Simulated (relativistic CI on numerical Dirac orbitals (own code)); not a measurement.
Radial Dirac CI calculation of Po²²⁺.

Command:

```sh
python run_levels.py task.json out
```

Input:

```
atom Po  Z=84  charge=22  electrons=62
nucleus A=209  rms_radius_fm=5.5628
hamiltonian dirac-coulomb  breit=on  qed=on  c_scale=1
orbitals kli  potential=per-configuration
slater_scale 2
correlation none
mixing on
grid step=0.0125 r_max=8.8
scf mixing=0.4 start=green max_iterations=56 tolerance=2e-08 node_fill=0.05
configurations
  [Kr] 4d10 4f14 5s2
end
```

Output:

```
SCF 1: [Kr] 4d10 4f14 5s2
 iter      energy (Ha)   residual   last orbital (Ha)
    1    -21690.859601   7.72e+00    -42.09542
    2    -21971.755410   3.63e+00    -32.10549
    3    -22038.938787   5.86e-01    -24.59934
    4    -22041.879589   4.15e-01    -24.91553
    5    -22042.677263   6.15e-02    -24.01093
    6    -22042.695343   9.42e-03    -23.94830
    7    -22042.694126   3.03e-03    -23.92641
    8    -22042.694723   5.53e-04    -23.92887
    9    -22042.694848   3.68e-05    -23.92954
   10    -22042.694844   6.37e-06    -23.92949
   11    -22042.694842   6.07e-08    -23.92948
   12    -22042.694842   6.90e-10    -23.92948
orbital energies (Ha): 4s -54.3052  4p1/2 -49.5786  4p3/2 -44.4872  4d3/2 -36.7886  4d5/2 -35.8238  4f5/2 -25.7794  4f7/2 -25.5445  5s -23.9295
configuration averages (Ha): Dirac-Coulomb, Breit, QED
  5s2                         -22042.694842   26.831125   18.653683
levels: no., configuration, term, J, E (cm-1), weight
   1 5s2                    1S   0                0.0  1.00
lowest total energy -21997.210035 Ha
end: converged
```

Against the reference input this run has: Slater scale 2. The reference run ends at -21997.210035 Ha with Breit and QED terms. The iteration limit was 56 against 150. The change (Slater scale 2) leaves the energy and the levels as they were.
